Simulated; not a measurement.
The numbers below are computed, except where a source is named.
Problem. These are the eigenvalues of the occupied orbitals of an atom or ion with whole-number occupations (Ry). Level of theory: scalar-relativistic Kohn-Sham, PBE, spin-unpolarised, spherical densities, finite nucleus; Fermi nuclear charge, rms radius of each element as measured or else 0.836 A^(1/3) + 0.57 fm (a radial shooting solver on a logarithmic mesh with Libxc functionals).

| orbital | eigenvalue |
|---|---|
| 1s | -8079.009 |
| 2s | -1498.958 |
| 2p | -1255.462 |
| 3s | -376.2972 |
| 3p | -308.2661 |
| 3d | -247.0177 |
| 4s | -95.18573 |
| 4p | -72.92795 |
| 4d | -49.77476 |
| 4f | -24.98677 |
| 5s | -21.55941 |
| 5p | -14.77526 |
| 5d | -7.44823 |
| 6s | -4.11817 |
| 6p | -2.43596 |
| 7s | -0.83929 |
| 7p | -0.50845 |

Which element is it, and in what charge state? The configuration may be excited.

Solution. Z = 90, thorium, charge +1: Th+ in [Rn] 7s2 7p1. The list shows which subshells hold electrons but not how many an open one holds; the 1s level, -4039.5 hartree, gives Z - s = 89.9 by -(Z - s)^2/2, which with screening and relativity narrows Z to a few neighbours, and the depths of the outer levels then fix element, charge and occupations together.

Time and hardware: the calculation behind this needed 0.23 s of wall time on one thread (processor not recorded).
